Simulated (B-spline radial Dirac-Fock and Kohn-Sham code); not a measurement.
## Core-level shifts of polonium with charge state

Calculated with a radial atomic solver, using ΔSCF Dirac-Fock with Breit, self-energy and vacuum polarisation, finite nucleus, configuration average. Each ion is free and in its tabulated ground configuration. The model has no electron correlation.

Reference: Po³⁷⁺, [Kr] 4d10 4f1, with L1 18471.1 eV, M2 5372.6 eV, N1 2363.1 eV, N2 2224.7 eV, N3 2060.4 eV. Shifts from it, in eV (a dash: the subshell is empty, belongs to an open shell averaged over j, or its hole state is left out as unreliable):

```tsv
ion	configuration	L1	M2	N1	N2	N3
Po³⁸⁺	[Kr] 4d10	+78.9	+78.4	+64.5	+64.4	+62.3
Po³⁹⁺	[Kr] 4d9	+162.5	+155.1	+126.1	+125.4	+121.5
Po⁴⁰⁺	[Kr] 4d8	+247.2	+232.6	+188.2	+187.0	+181.2
Po⁴¹⁺	[Kr] 4d7	?	?	?	?	?
Po⁴²⁺	[Kr] 4d6	+420.0	+390.5	+314.2	+311.9	+302.4
```

Question: Give the missing shifts for Po⁴¹⁺.

Answer: L1 +333.0, M2 +311.1, N1 +250.9, N2 +249.2, N3 +241.6 (eV).
